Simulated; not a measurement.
Ideal-gas functions of GaH₅OSeSi (`[OH][GaH][SiH2][SeH]`) at 298.15 K and 1 bar, from a frequency run at PBE0-D4/def2-TZVP.

Molar mass 197.81 g/mol, point group C1 (symmetry number 1), electronic degeneracy 1, moments of inertia 88.053, 716.46, 746.039 u Å². Harmonic wavenumbers (cm⁻¹, unscaled): 25, 60, 120, 168, 321, 367, 396, 426, 488, 555, 615, 689, 709, 778, 837, 924, 1945, 2199, 2235, 2436, 3897.

Use S(trans) = R[1.5 ln M + 2.5 ln T − 1.1517]; rotational temperatures θ = 24.2544 K / I; S(rot) = R[ln(√π/σ · √(T³/θAθBθC)) + 1.5]; for each mode x = 1.438777 ν̃/T, S = R[x/(eˣ − 1) − ln(1 − e⁻ˣ)] and H = RT x/(eˣ − 1); 1 cm⁻¹ = 0.0119627 kJ/mol; R = 8.31446 J/(mol·K).

Problem. By hand: the entropy, in J/(mol·K).

Solution. Translation 174.8. Rotation: θ = 0.2755, 0.0339, 0.0325 K, giving 122.0. Vibration, mode by mode: 25.90, 18.65, 12.97, 10.28, 5.46, 4.57, 4.09, 3.65, 2.88, 2.23, 1.78, 1.34, 1.24, 0.95, 0.75, 0.53, 0.01, 0.00, 0.00, 0.00, 0.00, in all 97.3. Electronic 0.0. Sum 394.1 J/(mol·K).

Problem. By hand: H − E and G − E in kJ/mol, counted from the electronic energy.

Solution. Zero-point energy ½ × 20190 × 0.0119627 = 120.8; thermal vibration 14.0; translation, rotation and pV give 4 RT = 9.9. H − E = 144.7 kJ/mol, and G − E = 144.7 − 298.15 × 394.1/1000 = 27.2 kJ/mol.

Vibration gives 25 % of the entropy, 57.5 J/(mol·K) of it from the modes under 150 cm⁻¹: soft modes count most, and the harmonic formula is weakest for them. The sum counts one conformer and one mirror image; others add a mixing term.

Wall times of runs on this molecule (9 atoms): PBE0-D4/def2-TZVP relaxation, 1.9 min; PBE0-D4/def2-TZVP vibrational analysis, 2.4 min. They ran on 4 threads of AMD EPYC 7B13. The hosts were shared, so the times are rough. The program was a development build.
